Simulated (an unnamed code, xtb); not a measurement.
PBE against PBE0 for GeHCl3, multiplicity 1. Each level is taken at its own relaxed geometries (xtb for GFN2-xTB; the unnamed code for the rest; where no basis is named, def2-TZVP; correlated levels with the program's default frozen cores; DFT functionals carry a dispersion term only where D3 is named).

The structure compared is the lowest at PBE0 among those that both levels reach and that pass the checks made (modes over 15 cm⁻¹, clear bonding, no singlet with degenerate open orbitals and, where defined, T1 under 0.022 for singlets or 0.03 for open shells and <S²> within 0.1 of the pure value). Its geometry at PBE:

```xyz
5

Ge     0.0047    -0.0083     0.1390
Cl    -0.1281     2.0453    -0.4802
Cl     1.7752    -0.8721    -0.7197
Cl    -1.7092    -1.0651    -0.6120
H      0.0572    -0.0999     1.6730
```
Charge 0, spin multiplicity 1.

```tsv
quantity	GFN2-xTB	PBE	PBE0	MP2
mean Cl–Ge bond (Å)	2.111	2.149	?	2.121
mean Ge–H bond (Å)	1.523	1.538	?	1.516
highest mode (cm⁻¹)	1766	2127	?	2286
harmonic zero-point energy (kcal/mol)	6.35	7.38	?	8.00
```

Q: Estimate the withheld PBE0 values from the levels shown.

A: 
- mean Cl–Ge bond (Å), PBE0: 2.127
- mean Ge–H bond (Å), PBE0: 1.525
- highest mode (cm⁻¹), PBE0: 2216
- harmonic zero-point energy (kcal/mol), PBE0: 7.73

PBE − PBE0: mean Cl–Ge bond (Å) +0.022; mean Ge–H bond (Å) +0.013; highest mode (cm⁻¹) -89; harmonic zero-point energy (kcal/mol) -0.36.

The ab initio and DFT runs are restricted. MP2 started from a stationary point reached with PBE0/def2-TZVP. Only some starts were tried; other isomers or loose complexes may lie lower. Modes are matched by rank, not by symmetry. 

PBE0 is itself an approximate functional, so these are differences between two approximations. Differences are taken before rounding.
Bonds are judged by distance (1.2 times the sum of covalent radii, 1.32 for bridging hydrogen, 1.5 where pieces are held stiffly; atoms across a flat four-ring of two O, N, S or halogen bridges, and doubly bridged s-block atoms, are not joined).
